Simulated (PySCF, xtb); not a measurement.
C₄H₉NSi, SMILES CN=C1C[SiH2]C1.

GFN2-xTB (xtb) at its own geometry gives an orbital gap of 3.90 eV and a dipole moment of 2.00 D.

Coordinates come from a ωB97X-D3(BJ)/def2-SVP optimisation. The structure was generated by enumeration, and PubChem lists no compound with its InChIKey, so it may never have been made.

### Question
What does PySCF with B3LYP/def2-TZVP give? (The exact figures need the calculation; the answer reports its results.)

### Answer
gap 6.25 eV (levels -6.66 and -0.42 eV), dipole 1.64 D.
